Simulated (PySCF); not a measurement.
Isomers of C4H9ClSi.

All values: CAM-B3LYP/def2-SVPD (PySCF) at PBE0-D3(BJ)/def2-SVP geometries, gas phase, one conformer each. Core orbitals are frozen in the response; Δα² is half the sum of the squared differences of the principal polarisabilities.

Task: Rank by polarisability anisotropy Δα, highest first.
A. `[CH2:1]=[C:2]([CH2:3][SiH3:4])[CH2:5][Cl:6]` with C1–C2–C3–Si4 -96°, C1–C2–C5–Cl6 -121°
B. `[SiH3:1][C@H:2]1[CH2:3][C@H:4]([Cl:5])[CH2:6]1` with Si1–C2–C3–C4 99°, C2–C3–C4–Cl5 141°, C3–C4–C6–C2 -19°, Si1–C2–C6–C4 -99°
C. `[Cl:1][C@@H:2]1[CH2:3][CH2:4][SiH2:5][CH2:6]1` with Cl1–C2–C3–C4 -69°, C2–C3–C4–Si5 -32°, C3–C4–Si5–C6 8°, C4–Si5–C6–C2 17°
D. `[Cl:1][SiH:2]1[CH2:3][CH2:4][CH2:5][CH2:6]1` with Cl1–Si2–C3–C4 125°, Si2–C3–C4–C5 -33°, C3–C4–C5–C6 50°, C4–C5–C6–Si2 -39°

Result: B (4.54 Å³), A (3.45 Å³), D (2.49 Å³), C (1.68 Å³).

Task: Rank by HOMO–LUMO gap, highest first.
A. `[CH2:1]=[C:2]([CH2:3][SiH3:4])[CH2:5][Cl:6]` with C1–C2–C3–Si4 -96°, C1–C2–C5–Cl6 -121°
B. `[Cl:1][SiH:2]1[CH2:3][CH2:4][CH2:5][CH2:6]1` with Cl1–Si2–C3–C4 125°, Si2–C3–C4–C5 -33°, C3–C4–C5–C6 50°, C4–C5–C6–Si2 -39°
C. `[Cl:1][C@@H:2]1[CH2:3][CH2:4][SiH2:5][CH2:6]1` with Cl1–C2–C3–C4 -69°, C2–C3–C4–Si5 -32°, C3–C4–Si5–C6 8°, C4–Si5–C6–C2 17°

Result: C (10.77 eV), B (10.53 eV), A (9.22 eV).

All values together:

```json
{"SMILES": "Cl[C@@H]1CC[SiH2]C1", "μ (D)": "2.09", "HOMO (eV)": "-9.71", "LUMO (eV)": "1.06", "α (Å³)": "12.57", "Δα (Å³)": "1.68"}
{"SMILES": "C=C(C[SiH3])CCl", "μ (D)": "1.57", "HOMO (eV)": "-8.71", "LUMO (eV)": "0.51", "α (Å³)": "13.63", "Δα (Å³)": "3.45"}
{"SMILES": "Cl[SiH]1CCCC1", "μ (D)": "2.27", "HOMO (eV)": "-9.40", "LUMO (eV)": "1.12", "α (Å³)": "12.40", "Δα (Å³)": "2.49"}
{"SMILES": "[SiH3][C@H]1C[C@H](Cl)C1", "μ (D)": "1.78", "HOMO (eV)": "-9.60", "LUMO (eV)": "0.99", "α (Å³)": "12.98", "Δα (Å³)": "4.54"}
```

Conformers: `[Cl:1][C@@H:2]1[CH2:3][CH2:4][SiH2:5][CH2:6]1` with Cl1–C2–C3–C4 -69°, C2–C3–C4–Si5 -32°, C3–C4–Si5–C6 8°, C4–Si5–C6–C2 17°; `[CH2:1]=[C:2]([CH2:3][SiH3:4])[CH2:5][Cl:6]` with C1–C2–C3–Si4 -96°, C1–C2–C5–Cl6 -121°; `[Cl:1][SiH:2]1[CH2:3][CH2:4][CH2:5][CH2:6]1` with Cl1–Si2–C3–C4 125°, Si2–C3–C4–C5 -33°, C3–C4–C5–C6 50°, C4–C5–C6–Si2 -39°; `[SiH3:1][C@H:2]1[CH2:3][C@H:4]([Cl:5])[CH2:6]1` with Si1–C2–C3–C4 99°, C2–C3–C4–Cl5 141°, C3–C4–C6–C2 -19°, Si1–C2–C6–C4 -99°.

Timing: 4 timed runs behind this (TDDFT CAM-B3LYP/def2-SVPD; inputs of 15 atoms) took 49 to 99 s of wall time each, on one thread (processor not recorded).
